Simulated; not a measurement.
Er+, 67 electrons, occupied as [Xe] 4f12 6s1.

All-electron calculation, Dirac Kohn-Sham, PBEsol, spin-unpolarised, spherical densities, finite nucleus; open shells fill j = l - 1/2 first; Fermi nuclear charge, rms radius 5.2516 fm. Program: a radial shooting solver on a logarithmic mesh with Libxc functionals.

Energy parts (Ry):
part                       energy
total                 -26187.9496
kinetic                28896.0348
electron-nucleus      -64769.2357
Hartree                10235.0099
exchange-correlation    -549.7586

Orbitals (lengths in bohr, moments of r in powers of bohr; r(90%) holds 90 % of the orbital's charge):
1s1/2: occ. 2; eigenvalue (Ry) -4209.838; r(90%) 0.0369; <r> 0.02038; small-component weight 6.47e-02
2s1/2: occ. 2; eigenvalue (Ry) -707.2794; r(90%) 0.134; <r> 0.08592; small-component weight 1.45e-02
2p1/2: occ. 2; eigenvalue (Ry) -673.8469; r(90%) 0.118; <r> 0.07148; small-component weight 1.45e-02
2p3/2: occ. 4; eigenvalue (Ry) -606.5003; r(90%) 0.128; <r> 0.07876; small-component weight 1.33e-02
3s1/2: occ. 2; eigenvalue (Ry) -158.8164; r(90%) 0.331; <r> 0.2250; small-component weight 4.66e-03
3p1/2: occ. 2; eigenvalue (Ry) -144.1177; r(90%) 0.323; <r> 0.2147; small-component weight 4.60e-03
3p3/2: occ. 4; eigenvalue (Ry) -129.9753; r(90%) 0.342; <r> 0.2284; small-component weight 4.26e-03
3d3/2: occ. 4; eigenvalue (Ry) -104.7795; r(90%) 0.314; <r> 0.2013; small-component weight 4.15e-03
3d5/2: occ. 6; eigenvalue (Ry) -101.6874; r(90%) 0.319; <r> 0.2055; small-component weight 4.05e-03
4s1/2: occ. 2; eigenvalue (Ry) -31.68765; r(90%) 0.731; <r> 0.5082; small-component weight 1.50e-03
4p1/2: occ. 2; eigenvalue (Ry) -25.81234; r(90%) 0.753; <r> 0.5172; small-component weight 1.42e-03
4p3/2: occ. 4; eigenvalue (Ry) -22.62523; r(90%) 0.799; <r> 0.5488; small-component weight 1.29e-03
4d3/2: occ. 4; eigenvalue (Ry) -12.94502; r(90%) 0.869; <r> 0.5776; small-component weight 1.11e-03
4d5/2: occ. 6; eigenvalue (Ry) -12.36598; r(90%) 0.886; <r> 0.5888; small-component weight 1.07e-03
4f5/2: occ. 6; eigenvalue (Ry) -0.75798; r(90%) 1.43; <r> 0.8166; small-component weight 6.38e-04
4f7/2: occ. 6; eigenvalue (Ry) -0.67837; r(90%) 1.48; <r> 0.8381; small-component weight 6.20e-04
5s1/2: occ. 2; eigenvalue (Ry) -4.29496; r(90%) 1.82; <r> 1.254; small-component weight 3.01e-04
5p1/2: occ. 2; eigenvalue (Ry) -2.71119; r(90%) 2.09; <r> 1.417; small-component weight 2.35e-04
5p3/2: occ. 4; eigenvalue (Ry) -2.31586; r(90%) 2.26; <r> 1.529; small-component weight 2.02e-04
6s1/2: occ. 1; eigenvalue (Ry) -0.66470; r(90%) 5.28; <r> 3.619; small-component weight 3.63e-05

The highest occupied level is 6s1/2 at -9.044 eV. For comparison, the ionisation energy in NIST's Atomic Spectra Database is 11.92 eV (semi-empirical). In exact Kohn-Sham theory the highest level is minus the ionisation energy, but local and semilocal functionals leave it too shallow, through self-interaction and a potential that decays too fast; potentials with the right tail come closer. Summed over all electrons, <r^2> = 52.50 bohr^2, which gives a Langevin (diamagnetic) susceptibility term of -41.6 x 10^-6 cm^3/mol. The density falls to 0.001 e/bohr^3 at r = 4.38 bohr. The electron density at the nucleus is 8.716e+05 e/bohr^3.

Beside tabulated values, note that spin-unpolarised runs miss the spin-polarisation part of the exchange energy of open shells.

Timing: the calculation behind this needed 0.22 s on one thread (processor not recorded).
